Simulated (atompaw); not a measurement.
**Building the PAW (atompaw) potential for gallium (Ga) (PBEsol, scalar-relativistic).**

```
Element                 : Ga (Z = 31)
Generator               : atompaw 4.2.0.5
Type                    : PAW
Functional              : PBEsol
Relativity              : scalar-relativistic
Frozen core             : [Ar]
Valence charge          : 13
Reference configuration : 3d10 4s2 4p1
Partial waves           : 4s (bound): rc 1.40 bohr; 4s channel at 0.2 Ry: rc 1.40 bohr; 4p (bound): rc 2.50 bohr; 4p channel at 3.5 Ry: rc 2.50 bohr; 3d (bound): rc 0.70 bohr; 3d channel at -1.05 Ry: rc 0.70 bohr
Local potential         : troulliermartins scheme with l = 3 at 0 Ry, radius 1.95 bohr
Core correction         : smooth core density matched at 2.35 bohr
Augmentation charge     : sinc compensation charge, radius 2.00 bohr; PAW radius 2.50 bohr; waves and projectors: custom rrkj gramschmidtortho
```

All-electron outer shells of the reference configuration (PBEsol, scalar-relativistic, ld1.x):

```tsv
shell	level (eV)	outermost node (bohr)	outermost maximum (bohr)
3s	-147.78	0.27	0.56
3p	-98.68	0.24	0.56
3d	-19.16	–	0.53
4s	-8.96	0.81	1.90
4p	-2.57	0.87	2.53
```

(1) Does this generation succeed?

Results:

(1) No. atompaw 4.2.0.5 stopped with "atompaw: The overlap operator has at least one negative eigenvalue!": the overlap operator built from these waves and projectors is not positive definite.

Run time: the atompaw run behind this lasted 5.1 s of wall time on one thread (processor not recorded).
